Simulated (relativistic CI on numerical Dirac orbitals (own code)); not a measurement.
# Radial parameters of Mc XCI

Calculated at this level of theory: Dirac-Coulomb-Breit CI, separate exchange-only KLI orbitals for each configuration, model QED (radiative potential, 1s self-energy scaled to tabulated hydrogen-like ionisation energies up to Z = 110 and extrapolated), unscaled Slater integrals (own radial code, finite nucleus).

Slater integrals F^k, G^k are unscaled and averaged over j, outside the closed core [Ne]; ζ comes from projecting the Hamiltonian with its Breit term on Σ l·s of the shell.

- 3s2.3p6.3d7: F^2(3d,3d) = 1.0203e+06, F^4(3d,3d) = 658200, ζ(3d) = 1.776e+06 cm⁻¹; <r>(3d) = 0.09963, <r^2>(3d) = 0.01152 (bohr units).
- 3s2.3p5.3d8: ζ(3p) = 1.7549e+07, F^2(3d,3d) = 1.0198e+06, F^4(3d,3d) = 657830, F^2(3p,3d) = 902390, G^1(3p,3d) = 972540, G^3(3p,3d) = 640410, ζ(3d) = 1.7694e+06 cm⁻¹; <r>(3p) = 0.1059, <r^2>(3p) = 0.01327, <r>(3d) = 0.09967, <r^2>(3d) = 0.01153 (bohr units).
- 3s2.3p4.3d9: F^2(3p,3p) = 875340, ζ(3p) = 1.7554e+07, F^2(3p,3d) = 902170, G^1(3p,3d) = 972640, G^3(3p,3d) = 640370, ζ(3d) = 1.7629e+06 cm⁻¹; <r>(3p) = 0.106, <r^2>(3p) = 0.01327, <r>(3d) = 0.09971, <r^2>(3d) = 0.01154 (bohr units).

(1) Give the Racah parameters of the d shell in 3s2.3p6.3d7.

Averages of the first 10 configurations, taken without configuration mixing, which lowers the lowest level and can move excited configurations by several eV; other configurations of the list can lie among them:

```csv
Configuration,Parity,States,Average energy above the lowest level (eV)
3s2.3p6.3d7,even,120,682.8
3s2.3p5.3d8,odd,270,2752.1
3s2.3p4.3d9,even,150,4836.2
3s.3p6.3d8,even,90,5396.7
3p6.3d9,even,10,10131.8
3s2.3p6.3d6.4s,even,420,5247.6
3s.3p5.3d9,odd,120,7463.1
3s2.3p6.3d6.4p,odd,1260,6256.5
3s2.3p6.3d6.4d,even,2100,7058.0
3s2.3p4.3d8.4s,even,1350,9373.9
```

Answers

(1) B = F²/49 − 5F⁴/441 = 13360 cm⁻¹ and C = 35F⁴/441 = 52238 cm⁻¹.

Timing: the calculation behind this took 1.8 s of wall time on one thread (processor not recorded).
